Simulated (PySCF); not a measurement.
ClGeH4N. Atoms are numbered in the order given.

```xyz
7

Ge    -0.4017    -0.3939     0.0000
N      0.9492    -1.6051     0.0000
Cl     0.3267     1.6579     0.0000
H     -1.2095    -0.5593    -1.2871
H     -1.2095    -0.5593     1.2871
H      1.5379    -1.6125     0.8291
H      1.5379    -1.6125    -0.8291
```

Coordinates come from a ωB97X-D3(BJ)/def2-SVP optimisation. Other conformers were not sampled.

Computed with PBE/def2-TZVPD (PySCF).

Mulliken values depend strongly on the basis, most of all with diffuse functions as here. ESP charges are fitted to the potential on shells at 1.4 to 2.0 van der Waals radii. Atomic charges (e):

| atom | ESP fit | meta-Löwdin | Mulliken | IAO |
|---|---|---|---|---|
| Ge1 | ___ | 0.64 | 0.30 | 0.74 |
| N2 | -0.85 | -0.66 | -0.48 | -0.79 |
| Cl3 | ___ | -0.34 | -0.39 | -0.35 |
| H4 | ___ | -0.05 | 0.06 | -0.08 |
| H5 | ___ | -0.05 | 0.06 | -0.08 |
| H6 | 0.35 | 0.23 | 0.22 | 0.27 |
| H7 | 0.35 | 0.23 | 0.22 | 0.27 |

Some entries are withheld; supply them. (An estimate is asked for; the answer gives what the named calculation found.)


- Ge1, ESP fit: 0.41
- Cl3, ESP fit: -0.25
- H4, ESP fit: -0.01
- H5, ESP fit: -0.01
